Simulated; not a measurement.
Am84+, configuration [Ne] 3s1. All-electron calculation, Dirac Kohn-Sham, exchange-only PBE, spin-unpolarised, spherical densities, finite nucleus; Fermi nuclear charge, rms radius 5.9048 fm. Program: a radial shooting solver on a logarithmic mesh with Libxc functionals.

Normalised radial functions P(r) = r R(r) (large component), r in bohr:

r	2p1/2	2p3/2	3s1/2
0.001373	0.3103	0.0439	0.8088
0.001703	0.3794	0.0649	0.9073
0.002097	0.4626	0.0941	1.0027
0.002603	0.5711	0.1378	1.0970
0.003205	0.7026	0.1979	1.1753
0.003977	0.8743	0.2862	1.2324
0.004897	1.0815	0.4050	1.2498
0.006078	1.3487	0.5749	1.2100
0.007483	1.6636	0.7955	1.0955
0.009287	2.0548	1.0972	0.8758
0.01143	2.4911	1.4674	0.5510
0.01419	2.9910	1.9376	0.0920
0.01747	3.4861	2.4613	-0.4474
0.02169	3.9578	3.0427	-1.0492
0.0267	4.2951	3.5750	-1.5658
0.03314	4.4300	4.0005	-1.8815
0.0408	4.2732	4.1775	-1.8065
0.05063	3.7771	4.0210	-1.2054
0.06234	3.0251	3.5127	-0.1307
0.07737	2.1020	2.6916	1.2723
0.09526	1.2625	1.7939	2.4840
0.1182	0.6054	0.9718	3.1201
0.1456	0.2335	0.4287	2.9127
0.1807	0.0633	0.1367	2.0543
0.2224	0.0124	0.0321	1.1001
0.2761	0.0014	0.0046	0.4067
0.3399	0.0001	0.0004	0.1049
0.4218	0.0000	0.0000	0.0156

2p1/2: eigenvalue -31345 eV, 0 radial nodes, <r> = 0.0427 bohr, 90 % of the charge inside 0.0725 bohr. 2p3/2: eigenvalue -26711 eV, 0 radial nodes, <r> = 0.0530 bohr, 90 % of the charge inside 0.0858 bohr. 3s1/2: eigenvalue -13141.0 eV, 2 radial nodes at r = 0.0147, 0.0637 bohr, <r> = 0.130 bohr, 90 % of the charge inside 0.191 bohr.

Timing: the run behind this took 0.04 s (wall time) on one thread (processor not recorded).
